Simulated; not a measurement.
`C[Si](N)(O)O[SiH3]` + NH₃ → `N[Si](N)(O)O[SiH3]` + CH₄  (ligand exchange at the Si–C bond)

Program: an electronic-structure code. Geometries: PBE0-D4/def2-TZVP. ΔE: electronic, gas phase. CCSD(T)/CBS is the MP2 limit (def2-TZVPP, def2-QZVPP) plus CCSD(T) − MP2 in def2-TZVPP, frozen cores. This one scheme is used for every species. One conformer a species, not always the lowest.

| species | MP2/CBS(def2) energy (Eh) |
| --- | --- |
| `C[Si](N)(O)O[SiH3]` | -826.79200 |
| NH₃ | -56.48866 |
| `N[Si](N)(O)O[SiH3]` | -842.87253 |
| CH₄ | -40.43551 |

Problem. Work out ΔE.

Solution. ΔE = (-842.87253) + (-40.43551) − (-826.79200) − (-56.48866) = -0.02738 Eh = -71.9 kJ/mol. CCSD(T)/CBS gives -70.3 kJ/mol.

Largest T1 diagnostic among the species: 0.011.

In def2-TZVPP, CCSD(T) changes the Hartree–Fock value by +11.4 kJ/mol (the triples alone add +1.4 kJ/mol) and MP2 changes it by +9.8 kJ/mol. From PBE to PBE0 (25 % exact exchange), in def2-TZVPP and without D4, ΔE moves by −3.5 kJ/mol.

Wall-clock times of runs on species here: PBE0-D4/def2-TZVP relaxation (4 runs), 0.85 s to 1.9 min each. They ran on 2 threads of AMD EPYC 7R13 (where recorded), plus one NVIDIA H100 GPU for 2 of the runs. Some shared hosts and GPUs; development build.
